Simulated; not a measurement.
`BC(B)=C` + `CB(N)[SiH3]` → `BCB(N)[SiH3]` + `BC=C`  (formal exchange of groups at a B–C bond)

Isolated molecules relaxed with PBE0-D4/def2-TZVP; ΔE leaves out vibrations. CCSD(T)/CBS is the MP2 limit (def2-TZVPP, def2-QZVPP) plus CCSD(T) − MP2 in def2-TZVPP, frozen cores. Functionals use def2-TZVPP. One conformer a species, not always the lowest.

Problem. Is it downhill or uphill in electronic energy at CCSD(T)/CBS, and by how much? (Estimate.)

Solution. Computed: Nearly level: ΔE = -2.1 kJ/mol.

Problem. What do these levels give: BLYP, CAM-B3LYP, CCSD(T)/def2-SVP, SCS-MP2/def2-QZVPP, HF/CBS(def2), CCSD/CBS(def2)? (Best estimate.)

Solution. The calculation gave: BLYP -1.1, CAM-B3LYP 0.7, CCSD(T)/def2-SVP -4.9, SCS-MP2/def2-QZVPP 0.7, HF/CBS(def2) 11.9, CCSD/CBS(def2) -0.4 kJ/mol.

Largest T1 diagnostic among the species: 0.013.

From BLYP to BHLYP (50 % exact exchange), in def2-TZVPP and without D4, ΔE moves by +5.6 kJ/mol. In def2-TZVPP, CCSD(T) changes the Hartree–Fock value by −14.1 kJ/mol (the triples alone add −1.7 kJ/mol) and MP2 changes it by −13.5 kJ/mol. Leaving LDA and LC-ωPBE aside and taking each functional with its dispersion term where it has one, the values, not all of them listed here, spread over 10.4 kJ/mol, from PBE-D4 to BHLYP-D4. LDA lies −4.8 kJ/mol from PBE without D4.

Wall-clock times of runs on species here (8 to 14 atoms): PBE-D4/def2-TZVPP single point (4 runs), 1.6 to 4.8 s each; PBE0-D4/def2-TZVP vibrational analysis (4 runs), 58 s to 3.9 min each. They ran on 2 to 4 threads of various AMD EPYC, Arm Neoverse and Intel Xeon processors (where recorded). Some hosts were shared, and the program was a development build.
